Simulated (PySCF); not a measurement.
**Nuclear quadrupole coupling in Cu(THT)Cl**

Compound: Cu(THT)Cl, C₄H₈ClCuS (singlet state).
Geometry (PBE0-D3(BJ)/def2-SVP, Å), atoms numbered from 1 in this order:
```
atom  x, y, z in Å
Cu1   -1.408   -0.698   -2.046
S2    -1.452   -0.750    0.154
C3    -0.963    1.014    0.456
C4     0.517    0.998    0.832
C5     1.161   -0.208    0.157
C6     0.247   -1.383    0.452
H7    -1.606    1.417    1.251
H8    -1.156    1.574   -0.468
H9     0.998    1.943    0.539
H10    0.620    0.904    1.925
H11    1.218   -0.054   -0.934
H12    2.182   -0.394    0.526
H13    0.409   -2.255   -0.195
H14    0.310   -1.703    1.504
Cl15  -1.110   -0.482   -4.108
```

Field gradients from the PBE0/pcSseg-1 (pcSseg-2 on Cu) density (PySCF, non-relativistic), principal values in atomic units, ordered |Vxx| ≤ |Vyy| ≤ |Vzz|:

| atom | Vxx | Vyy | Vzz |
| --- | --- | --- | --- |
| Cu1 | 0.3339 | 0.5028 | -0.8366 |
| S2 | 0.3283 | 1.9957 | -2.3239 |
| Cl15 | -0.6724 | -0.6924 | 1.3648 |

**Question.** Find the asymmetry η = (Vxx − Vyy)/Vzz and the couplings χ = eQV/h (234.96 MHz × Q in barn × V in au), with Q(63Cu) = −0.22 b, Q(33S) = −0.0678 b, Q(35Cl) = −0.0817 b.

**Answer.** 
| atom | environment | nucleus | η | χzz (MHz) | χxx (MHz) | χyy (MHz) |
| --- | --- | --- | --- | --- | --- | --- |
| Cu1 | copper bonded to Cl and S | 63Cu | 0.20 | 43.25 | -17.26 | -25.99 |
| S2 | sulfur bonded to 2 C and Cu | 33S | 0.72 | 37.02 | -5.23 | -31.79 |
| Cl15 | chlorine bonded to Cu | 35Cl | 0.01 | -26.20 | 12.91 | 13.29 |

The gradient is axial or nearly so (η below 0.05) at Cl15. 

**Question.** What is Vzz at S2 in SI units (1 au = 9.71736 × 10²¹ V/m²)?

**Answer.** -2.3239 au = -22.583 × 10²¹ V/m².

Were the hydrogens deuterons (Q(2H) = 0.00286 b), χzz would run from 185 kHz (H11) to 194 kHz (H7, H9, H12 and H13).

Geometry: PBE0-D3(BJ)/def2-SVP; no solvent, vibrations or thermal averaging. These gradients aren't converged with respect to the basis. Field gradients at transition-metal nuclei can change strongly with the functional.

The run behind these numbers computed NMR shieldings as well. Time: 2.8 min (with the writing of density and orbital grids); peak memory 1.1 GiB. Hardware: an Intel Xeon at 2.50 GHz with one thread (shared host).
